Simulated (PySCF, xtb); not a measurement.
In(H)2(Me)(PH3) (CH8InP), SMILES P.[CH3][InH2] (of its parts, which are bonded in the computed structure), neutral, multiplicity 1.

Harmonic wavenumbers (cm⁻¹) from GFN2-xTB run with xtb 6.7.1 at its own minimum, in rising order: 56, 61, 102, 128, 149, 203, 279, 358, 458, 469, 635, 660, 667, 1070, 1093, 1112, 1234, 1443, 1448, 1452, 1539, 2328, 2383, 2386, 2959, 2964, 2968.

### Question
What does PySCF with PBE-D3(BJ)/def2-SVP give at its own minimum? (Estimate from the structure and the level; the computed values follow.)

### Answer
57, 60, 72, 143, 155, 247, 314, 389, 465, 489, 585, 673, 702, 954, 1076, 1077, 1128, 1386, 1387, 1678, 1682, 2361, 2390, 2392, 2979, 3082, 3094. Paired by order, the mean absolute difference is 50 cm⁻¹ and the zero-point energies are 43.8 and 44.3 kcal/mol.
